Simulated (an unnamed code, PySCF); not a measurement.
In(Cl)2(Me)(NH3) (CH6Cl2InN), SMILES N.[CH3][In]([Cl])[Cl] (of its parts, which are bonded in the computed structure), neutral, multiplicity 1. Atoms are numbered in the order given.

```xyz
11

In    -0.2957     0.1953    -0.0833
Cl     2.0673     0.5734     0.1361
Cl    -0.9885    -1.6753     1.2569
C     -1.6605     1.7780    -0.6292
H     -1.8178     2.4271     0.2433
H     -2.6216     1.3445    -0.9391
H     -1.2299     2.3686    -1.4499
N      0.1169    -1.2635    -1.8856
H     -0.3251    -1.1167    -2.7943
H     -0.1470    -2.1880    -1.5345
H      1.1333    -1.2463    -2.0051
```
Charge 0, spin multiplicity 1.

Coordinates come from a B3LYP-D3(BJ)/def2-SVP optimisation. The structure was generated by enumeration; whether it is a known compound was not checked. The def2 effective core potentials stand for the cores of In; spin–orbit coupling is left out.

Two levels are set side by side: PBE-D3(BJ)/def2-SVP (unnamed code) and B3LYP-D3(BJ)/def2-SVP (unnamed code). Each level has its own optimised geometry; the coordinates shown are those of the second. Frequencies come from the Hessian of PySCF at each geometry. Differences are taken from unrounded values.

| quantity | B3LYP-D3(BJ) | PBE-D3(BJ) | PBE-D3(BJ) minus B3LYP-D3(BJ) |
|---|---|---|---|
| mean bond length (Å) | 1.569 | 1.574 | 0.006 |
| bond In1–Cl2 (Å) | 2.403 | 2.409 | 0.005 |
| bond In1–Cl3 (Å) | 2.403 | 2.409 | 0.005 |
| bond In1–C4 (Å) | 2.160 | 2.160 | 0.000 |
| bond In1–N8 (Å) | 2.355 | 2.356 | 0.001 |
| bond C4–H5 (Å) | 1.099 | 1.106 | 0.007 |
| bond C4–H6 (Å) | 1.099 | 1.106 | 0.007 |
| bond C4–H7 (Å) | 1.099 | 1.106 | 0.007 |
| bond N8–H9 (Å) | 1.021 | 1.028 | 0.007 |
| bond N8–H10 (Å) | 1.024 | 1.031 | 0.007 |
| bond N8–H11 (Å) | 1.023 | 1.031 | 0.007 |
| highest harmonic wavenumber (cm⁻¹) | 3589 | 3521 | -68 |
| mean harmonic wavenumber (cm⁻¹) | 1229 | 1198 | -31 |
| zero-point energy (kcal/mol) | 47.43 | 46.25 | -1.18 |

GGA bonds tend to be longer and softer than those of functionals with exact exchange. Differences between two approximate levels are no errors against the true value.
